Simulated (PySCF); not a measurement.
Saddle point of CH₇FOSi, closed shell (SiH₃F ([F][SiH3]) + CH₄O ([CH3][OH]) → CH₆OSi ([CH3][O][SiH3]) + HF; bonds formed: Si1–O7, F2–H6; bonds broken: Si1–F2, H6–O7), PBE0-D4/def2-TZVP structure:

```
atom    x (Å)    y (Å)    z (Å)
 Si1  -0.3609   1.0811  -0.6683
  F2  -1.3823  -0.3684  -1.5578
  H3   0.5430   1.0240  -1.8397
  H4  -1.5970   1.8855  -0.7362
  H5   0.4787   1.8274   0.3383
  H6  -0.9467  -0.8436  -0.4741
  O7  -0.4292  -0.3821   0.3833
  C8   0.7107  -0.9529   1.0137
  H9   0.3694  -1.6970   1.7326
 H10   1.3690  -1.4176   0.2764
 H11   1.2452  -0.1563   1.5316
```

Energies are electronic, without zero-point energy. Barriers and step energies count from the start structure reached by relaxing down the imaginary mode; all methods use the PBE0-D4 structures, on which another method's saddle can fall below an end. Program: PySCF 2.14 with density fitting (its default auxiliary sets; JK sets also for MP2 and CCSD(T)). Basis: def2-TZVPP, with def2-QZVPP for the basis limit. Cores are frozen in the correlated methods. B3LYP uses VWN-RPA correlation. Extrapolation: Hartree–Fock as exp(−7.88 √X), correlation as X^−2.97.

| method | barrier (kJ/mol) | step energy (kJ/mol) |
| --- | --- | --- |
| SPW92 | 55.9 | 7.8 |
| PBE-D4 | 92.6 | 17.2 |
| r2SCAN-D4 | ? | 22.0 |
| PBE0-D4 | ? | 17.2 |
| B3LYP-D4 | 114.7 | 18.9 |
| BHLYP-D4 | 128.0 | 20.8 |
| wB97M-V | 110.0 | 22.8 |
| HF | 171.9 | 29.4 |
| MP2 | ? | 15.2 |
| CCSD | 126.4 | 20.2 |
| CCSD(T) | 117.4 | 18.4 |

**Question.** Fill in the withheld barriers. (To be estimated.)

**Answer.** The calculation gives: PBE0-D4 104.4; MP2 111.4; r2SCAN-D4 103.0 kJ/mol. Each is the energy of the saddle less that of the start structure, by the same method.

For comparison, the barrier by CCSD(T) at an estimated basis limit (MP2 extrapolated from triple and quadruple zeta, plus CCSD(T) − MP2 in triple zeta) is 115.1 kJ/mol.

The T1 diagnostic stays at or below 0.012.

The step is the kind of ligand exchange by which a precursor binds to a hydroxyl group, or is hydrolysed, in atomic layer deposition of oxides.

Labels in which every atom is bracketed show which atoms are joined, not bond orders.

For scale, one of the runs: CCSD(T)/def2-TZVPP, 233 basis functions, launched by `OMP_NUM_THREADS=4 python run.py`. Hardware: 4 CPU threads of an Arm Neoverse V1, shared host. Wall time 16 min; peak host memory 4.5 GiB.
